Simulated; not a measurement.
A nudged elastic band was laid between two geometries of C₂H₃BOS (8 atoms, charge 0, multiplicity 1).

Level of theory: RKS PBE0-D4/def2-SVP.

```json
{
  "movable images": "5",
  "climbing image": "yes",
  "spring": "5.0 eV/Å²",
  "optimiser": "quadratic models (default)",
  "start path": "through a guess of the saddle point",
  "force threshold": "0.03 eV/Å",
  "iteration limit": "58",
  "end points": "relaxed"
}
```

Image 0:

```xyz
8
Properties=species:S:1:pos:R:3
C -0.163 1.543 1.372
C 0.542 0.668 0.907
S 1.494 -0.559 0.235
B 0.283 -1.204 -0.992
O -0.941 -0.692 -1.133
H -0.764 2.323 1.803
H 0.662 -2.125 -1.668
H -1.112 0.046 -0.524
```

Image 6:

```xyz
8
Properties=species:S:1:pos:R:3
C 0.038 1.723 1.646
C 0.590 0.811 1.066
S 1.437 -0.446 0.312
B 0.242 -1.084 -0.899
O -0.983 -0.549 -1.020
H -0.457 2.529 2.154
H 0.650 -2.008 -1.563
H -1.518 -0.976 -1.696
```

**Question.** Which bonds break or form, and what moves?

**Answer.** No bond is made or broken. The dihedral S3–B4–O5–H8 goes from 0 to 180°.

**Question.** What energy profile does the band end with?

**Answer.** The run converged. The highest image is number 3 of 0 to 6, 0.59 eV above the first end and 0.43 eV above the last; the last end lies 0.16 eV above the first. A vibrational analysis at the climbing image gives one clearly imaginary mode, 694i cm⁻¹: a first-order saddle point.

| image | path coordinate (Å) | energy (eV) | dihedral S3–B4–O5–H8 (°) |
| --- | --- | --- | --- |
| 0 | 0.00 | 0.00 | 0 |
| 1 | 0.50 | 0.04 | 3 |
| 2 | 0.99 | 0.26 | 33 |
| 3 | 1.49 | 0.59 | 94 |
| 4 | 1.83 | 0.43 | 132 |
| 5 | 2.18 | 0.21 | 164 |
| 6 | 2.52 | 0.16 | 180 |

**Question.** What is the geometry of the highest image?

**Answer.** 
```xyz
8
Properties=species:S:1:pos:R:3
C -0.035 1.630 1.595
C 0.563 0.750 1.011
S 1.464 -0.453 0.233
B 0.257 -1.205 -0.908
O -1.044 -0.855 -0.933
H -0.563 2.405 2.120
H 0.744 -2.083 -1.587
H -1.385 -0.188 -1.530
```

**Question.** What are the harmonic wavenumbers there?

**Answer.** 694i, 115, 193, 324, 387, 505, 621, 655, 693, 716, 753, 851, 1091, 1365, 2185, 2608, 3488, 3989 cm⁻¹.

The run took 2.3 min on 1 thread of Arm Neoverse V2, on a shared host, peak memory 0.17 GiB.
